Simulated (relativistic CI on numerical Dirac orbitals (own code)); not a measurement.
Rn²⁸⁺: sensitivity of the levels to the model

Base calculation: Dirac-Coulomb-Breit CI, separate exchange-only KLI orbitals for each configuration, a model potential for QED, unscaled Slater integrals.

Configurations in the expansion (outside the closed core [Ar] 3d10): 4s²4p⁶4d¹⁰4f¹², 4s²4p⁶4d¹⁰4f¹¹5s, 4s²4p⁶4d¹⁰4f¹⁰5s², 4s²4p⁶4d⁹4f¹³, 4s²4p⁶4d¹⁰4f¹¹5p, 4s²4p⁶4d¹⁰4f¹⁰5s5p, 4s²4p⁶4d⁸4f¹⁴, 4s²4p⁶4d¹⁰4f¹⁰5p², 4s²4p⁶4d¹⁰4f¹¹5d, 4s²4p⁶4d¹⁰4f¹⁰5s5d, 4s²4p⁵4d¹⁰4f¹³, 4s²4p⁶4d⁹4f¹¹5s², 4s²4p⁶4d⁹4f¹²5s, 4s²4p⁶4d¹⁰4f¹¹5f, 4s²4p⁶4d¹⁰4f¹¹6s, 4s4p⁶4d¹⁰4f¹³, 4s²4p⁶4d⁹4f¹²5p, 4s²4p⁶4d¹⁰4f¹¹6p, 4s²4p⁶4d¹⁰4f¹¹5g, 4s²4p⁴4d¹⁰4f¹⁴, 4s²4p⁶4d⁸4f¹³5s, 4s²4p⁶4d¹⁰4f¹¹6d, 4s²4p⁶4d¹⁰4f¹¹7s, 4s²4p⁵4d⁹4f¹⁴, 4s²4p⁶4d¹⁰4f¹¹6g, 4s²4p⁵4d¹⁰4f¹²5s, 4p⁶4d¹⁰4f¹⁴, 4s4p⁶4d¹⁰4f¹¹5s², 4s4p⁶4d⁹4f¹⁴, 4s4p⁶4d⁹4f¹³5s, 4s4p⁶4d¹⁰4f¹²5s, 4s²4p⁴4d¹⁰4f¹³5s, 4s4p⁵4d¹⁰4f¹⁴, 4s4p⁶4d¹⁰4f¹²6s, 4s4p⁶4d¹⁰4f¹²7s. Levels of other configurations are missing.

Variants: (1) P86 correlation estimate; (2) QED terms removed; (3) non-relativistic limit. Shifts of the energy above 4s²4p⁶4d¹⁰4f¹² ³H6, in cm⁻¹, for the lowest level and the first level of each name with at least 55 % of one term (blank where a level changes its place among those of its configuration and J or its character, or is not in the variant):

```tsv
Level	Base	Δ(1)	Δ(2)	Δ(3)
4s²4p⁶4d¹⁰4f¹² ³H6	0	0	0	0
4s²4p⁶4d¹⁰4f¹² ³F4	11391	+1	+10	
4s²4p⁶4d¹⁰4f¹² ³H5	55612	0	-217	-55612
4s²4p⁶4d¹⁰4f¹² ³F3	71553	+1	-217	-56289
4s²4p⁶4d¹⁰4f¹² ³P0	105735	+5	-42	-31814
4s²4p⁶4d¹⁰4f¹² ³P2	105918	+2	-223	
4s²4p⁶4d¹⁰4f¹² ¹I6	120834	+1	-208	-48886
4s²4p⁶4d¹⁰4f¹² ³H4	121167	0	-440	
4s²4p⁶4d¹⁰4f¹² ³P1	130689	+4	-218	-56768
4s²4p⁶4d¹⁰4f¹² ¹S0	245921	+6	-395	-80327
4s²4p⁶4d¹⁰4f¹¹5s ⁵I°8	887606	+11138	-5838	+722055
4s²4p⁶4d¹⁰4f¹¹5s ⁵I°7	946697	+11137	-6031	
4s²4p⁶4d¹⁰4f¹¹5s ³K°8	994525	+11138	-6023	+678575
4s²4p⁶4d¹⁰4f¹¹5s ³P°0	1012625	+11141	-6037	+666881
4s²4p⁶4d¹⁰4f¹¹5s ⁵D°4	1028020	+11142	-6054	
4s²4p⁶4d¹⁰4f¹¹5s ³I°5	1034610	+11140	-6092	
4s²4p⁶4d¹⁰4f¹¹5s ³L°9	1035854	+11139	-6033	+676213
```

At this charge energies of transitions that change n are usually good to better than 1 %, and those within a shell (Δn = 0) to a few per cent. Terms inside the open d or f shell come out 10 to 20 % too wide with unscaled integrals.

Ionisation energy from the two ground configurations alone: base 1004.78 eV; P86 correlation estimate 1006.92 eV. The NIST ASD value (theoretical) is 980 eV. The gap of more than 2 % comes from missing correlation, or from a tabulated value that is itself an estimate.

LS names give the leading component of a level, which can be under half, so a name can repeat, a term be missing and a line seem to break the LS rules.

Time and hardware: 4 timed runs behind this needed 9.3 to 14 s of wall time each, on one thread (processor not recorded).
